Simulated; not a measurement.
Reactions of C3H9NS (`CSC(C)N`).

Isolated molecules relaxed with PBE0-D4/def2-TZVP; ΔE leaves out vibrations. CBS: MP2 limit from def2 TZ/QZ plus the TZ coupled-cluster correction, frozen cores. This one scheme is used for every species, atoms too. Open shells (•) are unrestricted, without spin–orbit coupling. Spin–orbit coupling would lower the free atoms: a little for C, S. def2 core potentials past Kr. For Cd, Ga outer-core shells are correlated without core-valence functions, so the limit isn't a true one: a few kJ/mol of doubt a bond, and 10 to 20 or more in all where bonds break to atoms. Scalar relativity is left out up to krypton. One conformer a species, not always the lowest.

| reaction | MP2/CBS(def2) (eV) | CCSD/CBS(def2) (eV) |
| --- | --- | --- |
| `CSC(C)N` → 3 C• + 9 H• + N• + S• | 54.02 | 52.74 |
| `CSC(C)N` + `C[NH][AlH][Cl]` → `C[NH][Al]([CH3])[Cl]` + `CSCN` | -0.34 | -0.35 |
| `CSC(C)N` + H–F → `CSC(N)F` + CH₄ | 0.28 | 0.16 |
| `CSC(C)N` → `CNCSC` | 0.51 | 0.46 |
| `CSC(C)N` + H₂S → `CSC(C)S` + NH₃ | -0.19 | -0.09 |
| `CSC(C)N` + `[NH2][Cd][OH]` → `C[O][Cd][NH2]` + `CSCN` | 0.93 | 0.82 |
| `CSC(C)N` + `O[CH2][GaH2]` → `CO[CH2][GaH2]` + `CC(N)S` | 0.52 | 0.44 |
| `CSC(C)N` + H–F → `CSC(C)F` + NH₃ | 0.25 | 0.13 |
| `CSC(C)N` + H₂ → `CSCN` + CH₄ | -0.52 | -0.62 |
| `CSC(C)N` → `CCSCN` | 0.14 | 0.12 |

Give the CCSD(T)/CBS values in the same order. (An estimate is asked.)

The calculation gave: 53.50, -0.34, 0.18, 0.48, -0.11, 0.84, 0.46, 0.15, -0.57, 0.13 eV.

Largest T1 diagnostic: 0.016, for `C[O][Cd][NH2]`.

Wall-clock times of runs on species here (2 to 14 atoms): PBE0-D4/def2-TZVP relaxation (19 runs), 0.15 to 55 s each; PBE0-D4/def2-TZVP vibrational analysis (13 runs), 0.15 s to 4.2 min each. They ran on 2 to 4 threads of various AMD EPYC, Arm Neoverse and Intel Xeon processors (where recorded). Some hosts were shared, so the times are rough. The program was a development build.
